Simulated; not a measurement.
The numbers below are computed, except where a source is named.
Problem. Successive ionisation energies (eV) of one element, from differences of total energies of ions in their ground configurations, starting at charge 0: 5.832, 12.855, 18.423, 31.577, 46.096, 73.720, 86.440, 99.512, 112.89, 139.34, 154.53, 191.26, 207.86, 292.61, 317.92, 343.70, 369.94, 396.63, 423.73, 461.29, 489.79, 518.69. Code: a radial shooting solver on a logarithmic mesh with Libxc functionals. Model: Dirac Kohn-Sham, relativistic LDA (MacDonald-Vosko exchange, VWN5 correlation), spin-unpolarised, spherical densities, finite nucleus; open shells fill j = l - 1/2 first; Fermi nuclear charge, rms radius 5.6995 fm. Which element is it?

Solution. Protactinium (Z = 91). The first species listed is Pa in [Rn] 5f2 6d1 7s2, the last Pa21+ in [Xe] 4f14 5d2.

Time and hardware: 23 timed runs behind this needed 0.13 to 0.19 s of wall time each (median 0.15 s), on one thread (processor not recorded).
